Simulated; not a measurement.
trans-[CoCl2(en)2]+ (C₄H₁₆Cl₂CoN₄⁺), relaxed as a singlet with RKS r2SCAN-D4/def2-SVP, starting from the GFN2-xTB geometry. Force threshold 0.03 eV/Å.

The restricted singlet is unstable towards broken spin symmetry in Hartree–Fock (as tested in another run); at r2SCAN-D4/def2-SVP this wasn't settled.

Start:

Cartesian coordinates in Å:
```
Co 0.0014 0.0018 0.0027
Cl -0.7485 2.0774 -0.1900
Cl 0.7536 -2.0725 0.2018
N -1.8191 -0.6634 -0.2847
C -2.3710 -1.1421 0.9945
C -1.9295 -0.1371 2.0473
N -0.4684 -0.0096 1.9056
H -2.3756 0.1372 -0.5981
H -1.9153 -1.4027 -0.9820
H -3.4604 -1.2308 0.9580
H -1.9387 -2.1219 1.2108
H -2.3814 0.8369 1.8440
H -2.2124 -0.4610 3.0525
H -0.0300 -0.8421 2.3099
H -0.1547 0.7999 2.4423
N 1.8108 0.7030 0.2799
C 2.6099 0.4853 -0.9384
C 1.6876 0.7880 -2.1093
N 0.4778 -0.0255 -1.8982
H 1.7136 1.7118 0.4273
H 2.3163 0.3185 1.0789
H 3.5012 1.1184 -0.9570
H 2.9147 -0.5636 -0.9673
H 1.4004 1.8420 -2.0944
H 2.1671 0.5602 -3.0650
H 0.6986 -0.9988 -2.1283
H -0.2480 0.2908 -2.5429
```

(1) Estimate the energy that the relaxation releases and the steps that it takes.

(2) Does the start keep its bonding and symmetry?

(3) Predict the relaxed structure.

Results:

(1) 6.8 kJ/mol, in 5 steps; 19 s on 2 threads of AMD EPYC 7R13 on a shared host and a share (18 GiB) of an NVIDIA H100 80GB HBM3. No frequencies were taken in this run, so the end may be a saddle point.

(2) By distances, no bond broke or formed. The bond that changes most is Co1–Cl2, from 2.22 to 2.24 Å (atoms count from 1). Point group D2 at the start, D2 at the end, both within 0.05 Å.

(3) 
Cartesian coordinates in Å:
```
Co 0.000 0.000 0.000
Cl -0.762 2.100 -0.197
Cl 0.762 -2.100 0.197
N -1.813 -0.688 -0.299
C -2.365 -1.142 1.001
C -1.929 -0.131 2.039
N -0.459 0.014 1.907
H -2.371 0.089 -0.674
H -1.830 -1.460 -0.972
H -3.461 -1.244 0.965
H -1.927 -2.130 1.213
H -2.373 0.855 1.832
H -2.218 -0.441 3.057
H 0.021 -0.786 2.338
H -0.152 0.872 2.375
N 1.814 0.684 0.299
C 2.605 0.479 -0.939
C 1.689 0.794 -2.101
N 0.457 -0.011 -1.908
H 1.727 1.686 0.508
H 2.279 0.224 1.087
H 3.511 1.107 -0.952
H 2.910 -0.578 -0.959
H 1.390 1.854 -2.086
H 2.168 0.578 -3.070
H 0.623 -0.990 -2.172
H -0.296 0.364 -2.491
```
Bond lengths: 4 × C–N 1.48 Å; 4 × Co–N 1.96 Å; 2 × Cl–Co 2.24 Å; 2 × C–C 1.51 Å; 8 × C–H 1.10 Å; 8 × H–N 1.02 to 1.03 Å.
